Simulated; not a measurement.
`C=[C]([AlH2])[SiH2]O` + arsine → `O[SiH2][AsH2]` + `C=[CH][AlH2]` at 700 K and 1 bar (ligand exchange at the Si–C bond).

Calculated with an electronic-structure code (gas phase, PBE0-D4/def2-TZVP geometries, no zero-point term in ΔE). CCSD(T)/CBS adds triple-zeta CCSD(T) − MP2 to the extrapolated MP2 energy (def2 sets, frozen cores). For As outer-core shells are correlated without core-valence functions, which leaves a few kJ/mol of doubt a bond. Scalar relativity is left out up to krypton. One conformer a species, not always the lowest.

```json
{"species": "`C=[C]([AlH2])[SiH2]O`", "CCSD(T)/CBS energy (Eh)": "-686.59672", "H − E (kJ/mol)": "295.6", "S (J/(mol·K))": "518.1"}
{"species": "`[AsH3]`", "CCSD(T)/CBS energy (Eh)": "-2236.79077", "H − E (kJ/mol)": "87.1", "S (J/(mol·K))": "262.7"}
{"species": "`O[SiH2][AsH2]`", "CCSD(T)/CBS energy (Eh)": "-2602.30953", "H − E (kJ/mol)": "187.8", "S (J/(mol·K))": "422.7"}
{"species": "`C=[CH][AlH2]`", "CCSD(T)/CBS energy (Eh)": "-321.08307", "H − E (kJ/mol)": "200.7", "S (J/(mol·K))": "372.7"}
```

H − E and S are ideal-gas, rigid-rotor, harmonic terms from PBE0-D4/def2-TZVP, for one conformer and one mirror image of each species. 1 Eh = 2625.50 kJ/mol, R = 8.31446 J/(mol·K).

**Question.** By hand: ΔE, ΔH, ΔS and ΔG.

**Answer.** ΔE = (-2602.30953) + (-321.08307) − (-686.59672) − (-2236.79077) = -0.00511 Eh = -13.4 kJ/mol. Δ(H − E) = 187.8 + 200.7 − 295.6 − 87.1 = 5.8, so ΔH = -7.6 kJ/mol. ΔS = 422.7 + 372.7 − 518.1 − 262.7 = 14.6 J/(mol·K). ΔG = -7.6 − 700 × (14.6)/1000 = -17.8 kJ/mol.

**Question.** By hand: the equilibrium constant, and the temperature at which ΔG would vanish if ΔH and ΔS stayed fixed.

**Answer.** log₁₀ K = −ΔG/(RT ln 10) = 1.3. ΔH and −TΔS have one sign here, so there is no such temperature.

TΔS isn't small against ΔH here. A doubt of 5 kJ/mol in ΔE shifts log₁₀ K by 0.4 here. Other conformers and mirror images would add mixing entropy, several J/(mol·K) or more a flexible species. Modes under 60 cm⁻¹, often nearly free rotors, make the harmonic entropy too high. These are equilibria of isolated gas molecules and say nothing of rates. Largest T1 diagnostic: 0.012 (customary marks: 0.02 for closed shells, 0.045 for open ones).

Wall-clock times of runs on species here (4 to 12 atoms): PBE0-D4/def2-TZVP relaxation (4 runs), 1.4 s to 2.8 min each; PBE0-D4/def2-TZVP vibrational analysis (4 runs), 4.7 s to 2.9 min each. They ran on 2 to 4 threads of AMD EPYC 7B13 (where recorded). Some hosts were shared with other jobs. The program was a development build.
